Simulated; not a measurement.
Values are calculated unless marked as measured or tabulated.
Species: Am0.625+. Configuration: [Xe] 4f14 5d10 5f7 6s1.375 6p6 7s2 (fractional occupations, a model configuration). Code: a radial shooting solver on a logarithmic mesh with Libxc functionals. Model: scalar-relativistic Kohn-Sham, PBE, spin-unpolarised, spherical densities, finite nucleus; Fermi nuclear charge, rms radius 5.9048 fm.

Unscreened Slater integrals over Kohn-Sham orbitals (eV).

integral     value
F0(7s,7s)   6.6434
F0(7s,5f)   8.3700
G3(7s,5f)  0.54155
F0(7s,6p)   8.1456
G1(7s,6p)  0.81113
F0(7s,6s)   8.3336
G0(7s,6s)  0.32014
F0(5f,5f)   19.183
F2(5f,5f)   9.3568
F4(5f,5f)   6.0489
F6(5f,5f)   4.4190
F0(5f,6p)   15.816
F2(5f,6p)   7.1201
G2(5f,6p)   4.9543
G4(5f,6p)   3.6014
F0(5f,6s)   18.212
G3(5f,6s)   5.8816
F0(6p,6p)   14.251
F2(6p,6p)   7.7783
F0(6p,6s)   15.636
G1(6p,6s)   9.6492
F0(6s,6s)   17.725

Derived for the open shells (J is the average intra-shell exchange parameter used in DFT+U). 5f: F4/F2 = 0.646, F6/F2 = 0.472, J = (286 F2 + 195 F4 + 250 F6)/6435 = 0.7708 eV.

The run behind this took 0.24 s of wall time on one thread (processor not recorded).
